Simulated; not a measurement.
Someone proposes this structure and relaxes it. In2H6, start arrangement: direct bond, ends eclipsed.

```xyz
8

In     0.0000     0.0000    -1.4200
In     0.0000     0.0000     1.4200
H      1.6257     0.0000    -2.0117
H     -0.8128     1.4079    -2.0117
H     -0.8128    -1.4079    -2.0117
H      1.6257     0.0000     2.0117
H     -0.8128     1.4079     2.0117
H     -0.8128    -1.4079     2.0117
```
Charge 0, spin multiplicity 1.

### Question
What does the optimisation end at, by B3LYP (VWN5)-D3(BJ)/def2-TZVP with def2 ECPs, restricted?

### Answer
After 15 energy evaluations the energy has fallen by 208.1 kJ/mol and it ends as separated H3In + H3In (closest contact H4···H7 8.1 Å). Against the start: No longer counted as bonds: In1–In2 (2.84 → 8.07 Å). The end point (D3h): saddle of order 1 or more (40i, 40i, 19i, 18i cm⁻¹; values under 40i may be noise).

Final geometry:
```xyz
8

In     0.0000     0.0000    -4.0342
In     0.0000     0.0000     4.0342
H      1.7312     0.0000    -4.0318
H     -0.8656     1.4992    -4.0316
H     -0.8656    -1.4992    -4.0316
H      1.7312     0.0000     4.0318
H     -0.8656     1.4992     4.0316
H     -0.8656    -1.4992     4.0316
```

Another start of this set ends 95.8 kJ/mol lower at this level (three-dimensional, 9 bonds (2 H with 2 neighbours, 2 In with 5 neighbours); D2h). Spin–orbit coupling is left out, which matters for heavy atoms. Bonds are judged by distance (1.2 times the sum of covalent radii, 1.32 for bridging hydrogen, 1.5 where pieces are held stiffly; atoms across a flat four-ring of two O, N, S or halogen bridges, and doubly bridged s-block atoms, are not joined).

The first relaxation and Hessian took roughly 80 core-seconds.
